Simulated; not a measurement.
Reaction (formal exchange of groups at a C–Si bond): `CC(=O)[SiH2][SiH3]` + `C=CCl` → `C=C(Cl)C(C)=O` + disilane

Gas-phase electronic energies from the program, PBE0-D4/def2-TZVP geometries. CBS: MP2 limit from def2 TZ/QZ plus the TZ coupled-cluster correction, frozen cores. This one scheme is used for every species. One conformer a species, not always the lowest.

```tsv
species	MP2/def2-TZVPP energy (Eh)
`CC(=O)[SiH2][SiH3]`	-733.99763
`C=CCl`	-537.51141
`C=C(Cl)C(C)=O`	-689.88570
`[SiH3][SiH3]`	-581.63061
```

**Question.** Work out ΔE.

**Answer.** ΔE = (-689.88570) + (-581.63061) − (-733.99763) − (-537.51141) = -0.00727 Eh = -4.6 kcal/mol. CCSD(T)/CBS gives -2.9 kcal/mol.

Largest T1 diagnostic among the species: 0.015.

From PBE to PBE0 (25 % exact exchange), in def2-TZVPP and without D4, ΔE moves by −1.1 kcal/mol.

Wall-clock times of runs on species here: CCSD(T)/def2-TZVPP single point (4 runs), 4.2 s to 3.9 min each. They ran on 2 to 4 threads of Arm Neoverse V2 or Intel Xeon Platinum 8488C (where recorded). Some shared hosts; development build.
